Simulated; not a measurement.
The numbers below are computed, except where a source is named.
Question: Bh0.5+, configuration [Rn] 5f14 6d5.5 7s1 (fractional occupations, a model configuration). Level of theory: Dirac Kohn-Sham, PBE, spin-unpolarised, spherical densities, finite nucleus; open shells are shared between the two j in proportion to 2j + 1; Fermi nuclear charge, rms radius 5.97 fm (estimated from 0.836 A^(1/3) + 0.57 fm) (a radial shooting solver on a logarithmic mesh with Libxc functionals). Some entries of the table are withheld. Estimate them.

orbital  occ.  eigenvalue (eV)  <1/r> (bohr^-1)  <r> (bohr)
1s1/2       2        -169250.0            166.1     0.01070
2s1/2       2        -33636.00            43.79     0.04394
2p1/2       2              (1)            44.12     0.03454
2p3/2       4              (2)            27.22     0.04705
3s1/2       2        -8889.641            15.53      0.1157
3p1/2       2        -8437.511            15.52         (3)
3p3/2       4        -6430.384            11.02         (4)
3d3/2       4              (5)            10.92      0.1108
3d5/2       6              (6)            10.19      0.1171
4s1/2       2        -2467.728            6.637      0.2487
4p1/2       2        -2250.422            6.548      0.2446
4p3/2       4        -1689.385            5.015      0.2859
4d3/2       4        -1349.502            4.846      0.2780
4d5/2       6        -1254.631            4.585      0.2894
4f5/2       6        -807.3603              (7)      0.2696
4f7/2       8        -780.0142              (8)      0.2749
5s1/2       2        -606.5921            3.047      0.4974
5p1/2       2        -512.3835            2.941      0.5080
5p3/2       4        -358.2376            2.346      0.5919
5d3/2       4        -220.7567            2.134      0.6345
5d5/2       6        -198.4243            2.026      0.6613
6s1/2       2              (9)            1.305        (10)
6p1/2       2         -68.6759            1.186       1.148
6p3/2       4         -41.1311           0.9258       1.406
5f5/2       6         -41.0001            1.595      0.8220
5f7/2       8         -36.9179            1.551      0.8444
7s1/2       1         -10.4615           0.4482       2.831
6d3/2     2.2          -8.7340           0.6259       2.073
6d5/2     3.3          -7.0742           0.5730       2.262

Answer: 
(1) 2p1/2 eigenvalue (eV): -32695.85
(2) 2p3/2 eigenvalue (eV): -24305.40
(3) 3p1/2 <r> (bohr): 0.1074
(4) 3p3/2 <r> (bohr): 0.1297
(5) 3d3/2 eigenvalue (eV): -5721.372
(6) 3d5/2 eigenvalue (eV): -5359.069
(7) 4f5/2 <1/r> (bohr^-1): 4.362
(8) 4f7/2 <1/r> (bohr^-1): 4.265
(9) 6s1/2 eigenvalue (eV): -99.7471
(10) 6s1/2 <r> (bohr): 1.056

The calculation behind this needed 0.24 s (wall time) on one thread (processor not recorded).
